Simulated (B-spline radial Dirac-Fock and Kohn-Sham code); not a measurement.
Conversion-electron coefficients: Ac, 234 keV

Z = 89 (actinium), transition energy 234 keV. These are calculated numbers from a radial finite-basis atomic code; the model is a Dirac-Hartree-Slater potential of the neutral atom with a Latter tail (no hole, which puts coefficients of high multipoles low close above an edge), finite nucleus with surface currents. Subshells that would emit electrons below 1 keV are left out.

```csv
subshell,electron energy (keV),E1,E2,M2,M3,M4
K,127.25,0.0510,0.118,4.34,10.8,25.9
L1,214.16,0.00655,0.0225,1.10,4.81,20.9
L2,214.92,0.00193,0.106,0.167,1.00,5.59
L3,218.13,0.00140,0.0505,0.120,2.58,26.6
M1,229.00,0.00150,0.00576,0.278,1.31,6.17
M2,229.34,0.000481,0.0283,0.0462,0.289,1.69
M3,230.09,0.000367,0.0142,0.0347,0.781,8.56
M4,230.63,1.26e-05,0.000194,0.000572,0.0142,0.207
M5,230.78,1.38e-05,0.000104,4.70e-05,0.00471,0.225
total,,0.0641,0.362,6.21,22.4,102
```

Task: For a pure E2 transition, what fraction of decays emits a photon?

Result: 1/(1 + α) = 0.734 with the total α = 0.362; the total includes the outer subshells that are not listed.
